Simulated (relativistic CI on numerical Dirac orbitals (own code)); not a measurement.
Line list: Forbidden lines, Cf18+

Calculated at this level of theory: Dirac-Coulomb-Breit CI, separate exchange-only KLI orbitals for each configuration, a model potential for QED, unscaled Slater integrals (own radial code, finite nucleus).

CI space (outside the closed core [Kr] 4d10 4f14 5s2): 5p6.5d10.6s2, 5p6.5d10.6s.5f, 5p6.5d10.6s.6p, 5p6.5d10.6s.6d, 5p6.5d9.6s2.5f, 5p6.5d10.6s.6f, 5p6.5d10.5f.6d, 5p6.5d10.6p.6d, 5p6.5d10.6s.6g, 5p6.5d10.5f.5g, 5p6.5d10.6s.7s, 5p6.5d10.6s.5g, 5p6.5d10.5g.6p, 5p6.5d9.6s2.5g, 5p6.5d9.6s2.6p, 5p6.5d10.6s.7p, 5p5.5d10.6s2.5f, 5p6.5d10.5f.6g, 5p6.5d10.6p.6g, 5p6.5d10.5f2, 5p6.5d9.5f3, 5p6.5d10.6p2, 5p6.5d9.5f.6p2, 5p6.5d10.5f.6p, 5p6.5d9.5f2.6p, 5p6.5d10.6d2, 5p6.5d9.5f.6d2, 5p6.5d10.5g2, 5p6.5d9.5f.5g2, 5p6.5d10.5f.6f, 5p6.5d9.5f2.6f. Double excitations out of closed p, d and f shells are left out; levels of such configurations are missing from the list, as are those of other unlisted configurations, and high levels can miss mixing partners. Some configurations lack a partner that the ground configuration has and come out too high, among them 5p6.5d9.6s2.5g, 5p6.5d9.6s2.6p, 5p5.5d10.6s2.5f.

| λ vac (Å) | Lower | Upper | Type | A (s⁻¹) | log gf |
| --- | --- | --- | --- | --- | --- |
| 94.175 | 5p6.5d10.6s.5f 3F°_2 [2] | 5p6.5d9.6s2.5f 3G°_3 [92] | E2 | 3.16e+06 | -4.53 |
| 94.515 | 5p6.5d10.6s.5f 3F°_3 [3] | 5p6.5d9.6s2.5f 3G°_3 [92] | E2 | 4.89e+06 | -4.34 |
| 94.784 | 5p6.5d10.6s.5f 3F°_4 [4] | 5p6.5d9.6s2.5f 3G°_4 [94] | E2 | 4.59e+06 | -4.25 |
| 94.882 | 5p6.5d10.6s.5f 3F°_4 [4] | 5p6.5d9.6s2.5f 1F°_3 [93] | E2 | 4.54e+06 | -4.37 |
| 95.653 | 5p6.5d10.6s.5f 1F°_3 [5] | 5p6.5d9.6s2.5f 3G°_4 [94] | E2 | 4.44e+06 | -4.26 |
| 95.756 | 5p6.5d10.6s.5f 3F°_3 [3] | 5p6.5d9.6s2.5f 3D°_2 [90] | E2 | 3.36e+06 | -4.64 |
| 96.036 | 5p6.5d10.6s.5f 3F°_4 [4] | 5p6.5d9.6s2.5f 3G°_3 [92] | E2 | 1.61e+06 | -4.81 |
| 96.282 | 5p6.5d10.6s.5f 3F°_4 [4] | 5p6.5d9.6s2.5f 1H°_5 [91] | E2 | 3.16e+06 | -4.32 |
| 96.925 | 5p6.5d10.6s.5f 3F°_3 [3] | 5p6.5d9.6s2.5f 1D°_2 [88] | E2 | 3.05e+06 | -4.67 |
| 97.057 | 5p6.5d10.6s.5f 3F°_2 [2] | 5p6.5d9.6s2.5f 3H°_4 [84] | E2 | 4.56e+06 | -4.24 |
| 97.179 | 5p6.5d10.6s.5f 1F°_3 [5] | 5p6.5d9.6s2.5f 1H°_5 [91] | E2 | 5.47e+06 | -4.07 |
| 97.317 | 5p6.5d10.6s.5f 3F°_4 [4] | 5p6.5d9.6s2.5f 3D°_2 [90] | E2 | 4.93e+06 | -4.46 |
| 97.419 | 5p6.5d10.6s.5f 3F°_3 [3] | 5p6.5d9.6s2.5f 3H°_4 [84] | E2 | 3.62e+06 | -4.33 |
| 98.525 | 5p6.5d10.6s.5f 3F°_4 [4] | 5p6.5d9.6s2.5f 1D°_2 [88] | E2 | 2.07e+06 | -4.82 |
| 106.64 | 5p6.5d10.5f2 1I_6 [18] | 5p6.5d10.5f.5g 3K°_8 [123] | M2 | 7.39e+03 | -6.67 |
| 345.87 | 5p6.5d10.5f.6d 3H°_6 [61] | 5p6.5d10.5f.5g 3K°_8 [123] | E2 | 1.35e+05 | -4.38 |
| 397.53 | 5p6.5d10.6s.5f 3F°_4 [4] | 5p6.5d10.6s.6p 3P°_2 [21] | E2 | 3.44e+04 | -5.39 |
| 434.57 | 5p6.5d10.6s.6p 3P°_0 [6] | 5p6.5d10.6s.6p 3P°_2 [21] | E2 | 1.39e+04 | -5.70 |
| 466.54 | 5p6.5d10.6s.6p 3P°_1 [7] | 5p6.5d10.6s.6p 3P°_2 [21] | E2 | 1.68e+04 | -5.56 |
| 466.54 | 5p6.5d10.6s.6p 3P°_1 [7] | 5p6.5d10.6s.6p 3P°_2 [21] | M1 | 9.23e+04 | -4.82 |

Terms are leading LS components. Brackets give the number of a level in order of energy, since labels repeat. The list gives strong lines, with weight on those to low levels, among the lowest 400 of 5461 levels, so that lines to higher ones, which can be the strongest, are missing. Levels whose partners in the same complex of configurations lie outside the list can be far off, and so can their lines. Rates are taken at the computed energies, electric ones in the length gauge.

At this charge transitions that keep the count of f electrons are usually good to a few per cent. Terms inside the open d or f shell come out 10 to 20 % too wide with unscaled integrals. Levels that differ in their count of f electrons can be misplaced by several ten thousand cm⁻¹, since the correlation energy of f electrons is missing or only estimated; rates across such gaps can be off by orders of magnitude.

LS names give the leading component of a level, which can be under half, so a name can repeat, a term be missing and a line seem to break the LS rules.

The calculation behind this took 16 s (wall time) on one thread of Intel Xeon Platinum 8259CL (Skylake/Cascade Lake). The host was shared, so the time is rough.
